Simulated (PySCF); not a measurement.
C₄H₆OSe, SMILES [C@H]1([SeH])C(OC1)=C. Heavy atoms are numbered as in [CH2:1]=[C:2]1[O:3][CH2:4][C@H:5]1[SeH:6]. Hydrogens are named by the atom that carries them.

The structure is a stationary point at PBE0-D3(BJ)/def2-SVP. The structure was generated by enumeration; whether it is a known compound was not checked. Other conformers were not sampled.

Computed with PBE/def2-TZVP run with PySCF.

ESP charges are fitted to the potential on shells at 1.4 to 2.0 van der Waals radii. Atomic charges (e), one atom of each kind:

| atom | Löwdin | IAO | Mulliken | meta-Löwdin | ESP fit |
|---|---|---|---|---|---|
| C1 (CH2) | -0.24 | -0.43 | ___ | -0.37 | -0.74 |
| C2 | -0.33 | 0.21 | ___ | 0.21 | 0.55 |
| O3 | 0.27 | -0.33 | -0.21 | -0.32 | -0.37 |
| C4 (CH2) | -0.26 | -0.06 | -0.01 | -0.01 | 0.29 |
| C5 (CH) | -0.39 | -0.27 | -0.10 | -0.21 | -0.38 |
| Se6 (SeH) | 0.25 | 0.02 | -0.13 | -0.02 | -0.16 |
| H on C1 | 0.14 | 0.17 | ___ | 0.14 | 0.23 |
| H on C4 | 0.12 | 0.15 | 0.09 | 0.12 | 0.02 |
| H on C5 | 0.15 | 0.17 | ___ | 0.14 | 0.16 |
| H on Se6 | 0.04 | 0.05 | ___ | 0.06 | 0.13 |

Problem. Complete the blanks. (The exact figures need the calculation; the answer reports its results.)

Solution. 
- C1 (CH2), Mulliken: -0.33
- C2, Mulliken: 0.09
- H on C1, Mulliken: 0.13
- H on C5, Mulliken: 0.13
- H on Se6, Mulliken: 0.10

Computed Mayer and Wiberg (Löwdin basis) orders of the bonds:
| bond | Mayer | Wiberg |
|---|---|---|
| C1–C2 | 1.77 | 2.07 |
| C2–O3 | 1.13 | 1.53 |
| O3–C4 | 1.01 | 1.36 |
| C2–C5 | 1.03 | 1.13 |
| C4–C5 | 1.06 | 1.17 |
| C5–Se6 | 1.02 | 1.42 |
